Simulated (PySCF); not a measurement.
Series GeXY, Y = silyl, computed as singlets and as triplets. Isolated molecules, 0 K electronic values unless said otherwise. One relaxed conformer stands for each flexible species; it need not be the lowest. Strings in code marks are SMILES.

The HOMO–LUMO gap from two functionals at the same geometries (PBE0-D3(BJ)/def2-TZVP), both in PySCF: PBE-D3(BJ)/def2-TZVP and PBE0-D3(BJ)/def2-TZVP. 

```json
[
 {"species": "X = silyl, multiplicity 1 (`[SiH3][Ge][SiH3]` (lower singlet))", "PBE-D3(BJ)/def2-TZVP (eV)": "1.50", "PBE0-D3(BJ)/def2-TZVP (eV)": "3.24"},
 {"species": "X = cyano, multiplicity 1 (`N#[C][Ge][SiH3]` (lower singlet))", "PBE-D3(BJ)/def2-TZVP (eV)": "1.45", "PBE0-D3(BJ)/def2-TZVP (eV)": "3.20"},
 {"species": "X = boryl, multiplicity 1 (`[BH2][Ge][SiH3]` (lower singlet; not an open chain: the silyl group leans over to boron, with Si nearer to B than to Ge))", "PBE-D3(BJ)/def2-TZVP (eV)": "1.79", "PBE0-D3(BJ)/def2-TZVP (eV)": "3.63"},
 {"species": "X = mercapto, multiplicity 1 (`[SH][Ge][SiH3]` (lower singlet; Si–Ge–S–H torsion 180°))", "PBE-D3(BJ)/def2-TZVP (eV)": "2.10", "PBE0-D3(BJ)/def2-TZVP (eV)": "3.80"},
 {"species": "X = vinyl, multiplicity 1 (`[SiH3][Ge][CH]=C` (lower singlet; C–C–Ge–Si torsion 177°))", "PBE-D3(BJ)/def2-TZVP (eV)": "1.50", "PBE0-D3(BJ)/def2-TZVP (eV)": "3.26"},
 {"species": "X = formyl, multiplicity 1 (`O=[CH][Ge][SiH3]` (lower singlet; O–C–Ge–Si torsion 95°))", "PBE-D3(BJ)/def2-TZVP (eV)": "2.45", "PBE0-D3(BJ)/def2-TZVP (eV)": "4.17"},
 {"species": "X = isocyano, multiplicity 1 (`[C-]#[N+][Ge][SiH3]` (lower singlet))", "PBE-D3(BJ)/def2-TZVP (eV)": "1.53", "PBE0-D3(BJ)/def2-TZVP (eV)": "3.29"},
 {"species": "X = H, multiplicity 1 (`[SiH3][GeH]` (lower singlet))", "PBE-D3(BJ)/def2-TZVP (eV)": "1.55", "PBE0-D3(BJ)/def2-TZVP (eV)": "3.35"}
]
```

Over these rows, drawn at random from the members with no instability flagged (it was tested for open shells, ions and some series alone), PBE minus PBE0-D3(BJ): mean -1.76 eV, from -1.84 eV to -1.70 eV.
